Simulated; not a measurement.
Values are calculated unless marked as measured or tabulated.
Question: All-electron atom: At+ in [Hg] 6p3 7s1 (not the ground configuration). Code: a radial shooting solver on a logarithmic mesh with Libxc functionals. Model: Dirac Kohn-Sham, BLYP, spin-unpolarised, spherical densities, finite nucleus; open shells fill j = l - 1/2 first; Fermi nuclear charge, rms radius 5.5391 fm.

Spin-orbit splittings of the eigenvalues, e(l+1/2) - e(l-1/2), with zeta = 2 splitting/(2l+1) and mean radii in bohr:

| shell | occ. | splitting (eV) | zeta (eV) | <r> j=l-1/2 | <r> j=l+1/2 |
|---|---|---|---|---|---|
| 2p | 6 | 2600 | 1734 | 0.05196 | 0.06125 |
| 3p | 6 | ? | ? | 0.1559 | 0.1728 |
| 3d | 10 | 123.3 | 49.31 | 0.1498 | 0.1548 |
| 4p | 6 | 146.4 | 97.61 | 0.3632 | 0.3983 |
| 4d | 10 | 27.30 | 10.92 | 0.4000 | 0.4111 |
| 4f | 14 | 6.496 | 1.856 | 0.4149 | 0.4208 |
| 5p | 6 | 29.89 | 19.92 | 0.8345 | 0.9204 |
| 5d | 10 | 3.931 | 1.572 | 1.100 | 1.137 |
| 6p | 3 | 3.588 | 2.392 | 2.224 | 2.503 |

Estimate the 3p splitting.

Answer: 586.2 eV (zeta = 390.8 eV).

The calculation behind this needed 0.14 s (wall time) on one thread (processor not recorded).
